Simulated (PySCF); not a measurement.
Geometry (Å), atoms numbered from 1 in this order:
```xyz
28

In   -0.0013    0.0075   -1.1295
C    -0.0144    0.0059    1.3440
N    -0.0193   -0.0224    2.5073
C    -0.0142   -0.0560    3.9146
H    -1.0205    0.1673    4.2960
H     0.6923    0.6916    4.3014
H     0.2894   -1.0539    4.2610
C     2.1841    0.1614   -1.3243
C     2.9576   -0.8895   -0.5369
H     2.4918    1.1782   -1.0267
H     2.4219    0.0822   -2.3994
H     4.0523   -0.8017   -0.6635
H     2.7585   -0.8212    0.5465
H     2.6829   -1.9137   -0.8398
C    -1.2321    1.8172   -1.3416
C    -0.6759    3.0342   -0.6124
H    -2.2504    1.5814   -0.9888
H    -1.3301    2.0289   -2.4203
H    -1.3106    3.9318   -0.7281
H    -0.5780    2.8545    0.4723
H     0.3295    3.3053   -0.9750
C    -0.9453   -1.9703   -1.3201
C    -2.2993   -2.0873   -0.6313
H    -0.2422   -2.7268   -0.9325
H    -1.0465   -2.1850   -2.3981
H    -2.7480   -3.0928   -0.7319
H    -2.2321   -1.8804    0.4510
H    -3.0302   -1.3696   -1.0392
```

Geometry: PBE0-D3(BJ)/def2-SVP; GIAO shifts from PySCF 2.14, gas phase, scalar relativity only through the core potential, averaged over equivalent atoms.

At PBE0/pcSseg-1 (def2-TZVP on In) (293 basis functions):
```
                              atoms  δ (ppm)
                                 C2    164.9
                                 C4     25.8
                         C9/C16/C23     16.1
                         C8/C15/C22      1.2
                                 N3    185.5
                           H5/H6/H7     3.29
H12/H13/H14/H19/H20/H21/H26/H27/H28     1.22
            H10/H11/H17/H18/H24/H25     0.30
```

δ = σ(ref) − σ, references computed at the same level: ¹³C (184.41 ppm) and ¹H (31.27 ppm) vs TMS; ¹⁵N (265.67 ppm) vs NH3.

Question: Estimate the result of repeating the calculation with wB97X-D/pcSseg-1 (def2-TZVP on In).

Answer: 
```json
{"atoms": "C2", "δ at wB97X-D/pcSseg-1 (def2-TZVP on In)": "164.1", "change": "-0.8"}
{"atoms": "C4", "δ at wB97X-D/pcSseg-1 (def2-TZVP on In)": "26.6", "change": "+0.8"}
{"atoms": "C9/C16/C23", "δ at wB97X-D/pcSseg-1 (def2-TZVP on In)": "15.7", "change": "-0.4"}
{"atoms": "C8/C15/C22", "δ at wB97X-D/pcSseg-1 (def2-TZVP on In)": "-0.7", "change": "-1.9"}
{"atoms": "N3", "δ at wB97X-D/pcSseg-1 (def2-TZVP on In)": "185.3", "change": "-0.2"}
{"atoms": "H5/H6/H7", "δ at wB97X-D/pcSseg-1 (def2-TZVP on In)": "3.23", "change": "-0.06"}
{"atoms": "H12/H13/H14/H19/H20/H21/H26/H27/H28", "δ at wB97X-D/pcSseg-1 (def2-TZVP on In)": "1.18", "change": "-0.04"}
{"atoms": "H10/H11/H17/H18/H24/H25", "δ at wB97X-D/pcSseg-1 (def2-TZVP on In)": "0.21", "change": "-0.09"}
```

Scale: ¹³C (σ = 184.54 ppm), ¹H (σ = 31.38 ppm) vs TMS; ¹⁵N (σ = 263.98 ppm) vs NH3 (reference shieldings calculated alike).

The largest change is at C8/C15/C22 (carbon bonded to C, In, 2 H). Cost: 293 basis functions. The order of the carbon signals is the same at both levels.

In is described by an effective core potential, so it has no shielding of its own here; spin–orbit effects on the atoms bonded to it, which can be large, are absent, and the values of these neighbours are rough. Experimental scales use liquid or dissolved standards, which lie at an offset from isolated NH3 (liquid NH3: subtract about 20 ppm). Unscaled 15N shifts of sp2 nitrogen come out 20 to 40 ppm too high even then.

Wall time of the runs with 28 atoms in the input: PBE0/pcSseg-1 In:def2-TZVP NMR shielding, 75 s; wB97X-D/pcSseg-1 In:def2-TZVP NMR shielding, 77 s. They ran on 2 threads of Intel Xeon Platinum 8488C. This isn't a like-for-like benchmark. The hosts were shared with other jobs.
